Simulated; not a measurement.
Reaction (formal exchange of groups at a C–O bond): `COCSC` + `[CH3][AlH2]` → `CSC[CH2][AlH2]` + CH₃OH

Program: an electronic-structure code. Geometries: PBE0-D4/def2-TZVP. ΔE: electronic, gas phase. CBS: MP2 limit from def2 TZ/QZ plus the TZ coupled-cluster correction, frozen cores. This one scheme is used for every species. Functionals use def2-TZVPP. Each species was taken in one conformer, which may not be the lowest. Close contacts that the SMILES don't draw, and that count in the energies: Al···S 2.49 Å in `CSC[CH2][AlH2]`.

`COCSC`:

Z-matrix (Å, degrees):
```
C
O 1 1.407
H 1 1.090 2 107.1
H 1 1.098 2 111.0 3 -119.0
H 1 1.095 2 111.4 3 119.7
C 2 1.392 1 113.7 3 179.5
S 6 1.809 2 115.4 1 70.3
H 6 1.098 2 111.7 1 -49.7
H 6 1.091 2 106.5 1 -168.8
C 7 1.798 6 98.9 2 65.8
H 10 1.092 7 111.0 6 65.2
H 10 1.090 7 107.3 6 -175.9
H 10 1.090 7 110.5 6 -57.1
```

`[CH3][AlH2]`:

```xyz
7

C    -0.466    0.512   -0.568
Al    0.577   -0.591    0.657
H    -0.249    0.295   -1.617
H    -1.535    0.314   -0.419
H    -0.319    1.581   -0.396
H     1.066   -2.041    0.225
H     0.927   -0.069    2.118
```

`CSC[CH2][AlH2]`:

```xyz
14

C    -0.499   -1.363    1.622
S     0.232    0.215    1.170
C     1.124   -0.143   -0.394
C     0.772    1.029   -1.308
Al   -1.104    1.262   -0.656
H     0.284   -2.072    1.889
H    -1.108   -1.744    0.802
H    -1.131   -1.187    2.493
H     0.707   -1.079   -0.773
H     2.184   -0.296   -0.174
H     0.940    0.773   -2.356
H     1.399    1.894   -1.075
H    -2.080    0.037   -0.998
H    -1.720    2.672   -0.243
```

CH₃OH:

```xyz
6

C     0.281   -0.219    0.018
O    -0.979    0.242   -0.413
H     0.472   -1.159   -0.501
H     0.308   -0.414    1.097
H     1.089    0.479   -0.233
H    -1.170    1.070    0.033
```

Is it downhill or uphill in electronic energy at CCSD(T)/CBS, and by how much? (Best estimate.)

The program gave: Downhill: ΔE = -55.4 kJ/mol.

What do these levels give: PBE-D4, PBE, HF/def2-TZVPP, CCSD(T)/def2-TZVPP, SCS-MP2/def2-QZVPP, MP2/CBS(def2)? (Estimate.)

The calculation gave: PBE-D4 -53.0, PBE -48.3, HF/def2-TZVPP -32.7, CCSD(T)/def2-TZVPP -52.1, SCS-MP2/def2-QZVPP -53.4, MP2/CBS(def2) -60.7 kJ/mol.

Largest T1 diagnostic among the species: 0.011.

The D4 term adds −7.8 kJ/mol with B3LYP and −4.1 kJ/mol with PBE0; it sums over pairs of atoms, weighted by their polarisabilities, and B3LYP, whose exchange is more repulsive, gets the larger term. In def2-TZVPP, CCSD(T) changes the Hartree–Fock value by −19.5 kJ/mol (the triples alone add −2.3 kJ/mol) and MP2 changes it by −24.8 kJ/mol.

B3LYP here is the variant with VWN-RPA as its local correlation; programs differ in this.

Wall times of runs on species here (6 to 14 atoms): PBE-D4/def2-TZVPP single point (4 runs), 1.3 to 3.6 s each on 2 to 4 threads; PBE0-D4/def2-TZVPP single point (4 runs), 1.2 to 4.1 s each on 2 to 4 threads; PBE0-D4/def2-TZVP relaxation (4 runs), 4.3 to 37 s each on 2 to 4 threads; PBE0-D4/def2-TZVP vibrational analysis (3 runs), 29 s to 3.2 min each on 2 to 4 threads; CCSD(T)/def2-TZVPP single point (4 runs), 6 s to 15 min each on 2 to 4 threads; CCSD(T)/def2-QZVPP single point (2 runs), 87 s to 6.2 min each on 2 threads. They ran on Arm Neoverse V1 or Arm Neoverse V2 (where recorded). Some hosts were shared, and the program was a development build.
